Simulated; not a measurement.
A set of 12 reactions (redistribution), with CCSD(T)/CBS values in kJ/mol:

```json
{"reaction": "`[F][Nb]([F])(=[S])[Cl]` + `O[SiH2]O` → `[OH][Nb]([F])(=[S])[Cl]` + `O[SiH2]F`", "ΔE": "-27.0"}
{"reaction": "`CC(C)[S][Al]([CH3])[CH3]` + `[SiH3][AlH][Cl]` → `[CH3][Al]([CH3])[AlH][Cl]` + `CC(C)S[SiH3]`", "ΔE": "66.8"}
{"reaction": "`C=CN[SiH2]C` + `O=C[Se][GeH3]` → `C[SiH2][Se]C=O` + `C=C[NH][GeH3]`", "ΔE": "51.7"}
{"reaction": "`[Br][Al]1[CH2][S]1` + `CO[SiH](Cl)O[SiH3]` → `[Cl][Al]1[CH2][S]1` + `CO[SiH](Br)O[SiH3]`", "ΔE": "6.6"}
{"reaction": "`CB(C)OC=O` + `BCB` → `CBOC=O` + `BC(B)C`", "ΔE": "57.0"}
{"reaction": "`CC[O][Al]([F])[F]` + `BSBC` → `B[S][Al]([F])[F]` + `CBOCC`", "ΔE": "-62.2"}
{"reaction": "`FB(Cl)O[SiH3]` + `[NH2][Al]([SH])[Cl]` → `[SiH3]OB(Cl)Cl` + `[NH2][Al]([F])[SH]`", "ΔE": "32.2"}
{"reaction": "`FB(Cl)O[SiH3]` + `[Cl][In]([Cl])[GeH3]` → `F[B](Cl)[GeH3]` + `[SiH3][O][In]([Cl])[Cl]`", "ΔE": "173.0"}
{"reaction": "`C[CH2][AlH][SeH]` + `C=[N][InH2]` → `C=[N][AlH][CH2]C` + `[SeH][InH2]`", "ΔE": "-70.6"}
{"reaction": "`[GeH3][CH]1CO1` + `[SiH3]B[SiH2][SiH3]` → `[SiH3][SiH2][BH][GeH3]` + `[SiH3]C1CO1`", "ΔE": "-21.4"}
{"reaction": "`S[SiH2][GeH3]` + `OBCCl` → `ClC[SiH2][GeH3]` + `OBS`", "ΔE": "9.4"}
{"reaction": "`[CH3][In]([SH])[SiH2]O` + `O[SiH2]S` → `[CH3][InH][SH]` + `O[SiH2][SiH](O)S`", "ΔE": "33.8"}
```

Gas-phase electronic energies from the program, PBE0-D4/def2-TZVP geometries. CCSD(T)/CBS is the MP2 limit (def2-TZVPP, def2-QZVPP) plus CCSD(T) − MP2 in def2-TZVPP, frozen cores. This one scheme is used for every species. Functionals use def2-TZVPP. B3LYP here is the variant with VWN-RPA as its local correlation; programs differ in this. Elements past krypton have def2 core potentials. For Br, Ge, In, Nb, Se outer-core shells are correlated without core-valence functions, which leaves a few kJ/mol of doubt a bond. Scalar relativity is left out up to krypton. One conformer a species, not always the lowest. Close contacts that the SMILES don't draw, and that count in the energies: H···Al 1.92 Å in `B[S][Al]([F])[F]`.

Q: Give the mean, mean absolute and largest difference (level minus CCSD(T)/CBS, kJ/mol) for: PBE-D4, r2SCAN-D4, PBE0-D4, B3LYP-D4, B2PLYP, PBE, PBE0, B3LYP, HF/def2-TZVPP, CCSD/def2-TZVPP, HF/def2-QZVPP, HF/CBS(def2), MP2/CBS(def2), CCSD/CBS(def2). (Best estimate.)

A: the program gave:
```
          level  mean  mean absolute  largest
         PBE-D4  -0.1            3.9      9.6
      r2SCAN-D4   1.7            4.8     11.4
        PBE0-D4   1.2            4.1     14.5
       B3LYP-D4   2.3            4.7     16.3
         B2PLYP   1.9            3.4     10.9
            PBE   0.0            4.2     10.4
           PBE0   1.3            4.7     15.4
          B3LYP   2.5            5.1     17.8
  HF/def2-TZVPP   5.0            9.0     24.6
CCSD/def2-TZVPP   1.5            2.7      6.9
  HF/def2-QZVPP   4.8            8.9     24.8
   HF/CBS(def2)   4.7            8.9     24.8
  MP2/CBS(def2)   0.5            2.2      6.1
 CCSD/CBS(def2)   0.9            1.8      4.8
```

The largest T1 diagnostic in the set is 0.023, for `[OH][Nb]([F])(=[S])[Cl]` (customary mark 0.02).

CCSD(T)/CBS is a level of theory with its own doubt, and the functionals carry their triple-zeta basis error, so these figures describe this set and don't rank the functionals.

Wall-clock times of runs on species here (5 to 20 atoms): PBE-D4/def2-TZVPP single point (47 runs), 0.85 to 11 s each on 2 to 4 threads, plus one NVIDIA H100 GPU for 6 of the runs; B3LYP-D4/def2-TZVPP single point (47 runs), 1.1 to 12 s each on 2 to 4 threads, plus one NVIDIA H100 GPU for 6 of the runs; r2SCAN-D4/def2-TZVPP single point (47 runs), 1.4 to 28 s each on 2 to 4 threads, plus one NVIDIA H100 GPU for 6 of the runs; MP2/def2-QZVPP single point (45 runs), 4 to 52 s each on 2 to 4 threads, plus one NVIDIA H100 GPU for 6 of the runs; PBE0-D4/def2-TZVP relaxation (47 runs), 6 s to 2.4 min each on 2 to 4 threads, plus one NVIDIA H100 GPU for 6 of the runs; PBE0-D4/def2-TZVP vibrational analysis (33 runs), 20 s to 5 min each on 2 to 4 threads. They ran on various AMD EPYC, Arm Neoverse and Intel Xeon processors (where recorded). Some hosts and some GPUs were shared, and the program was a development build.
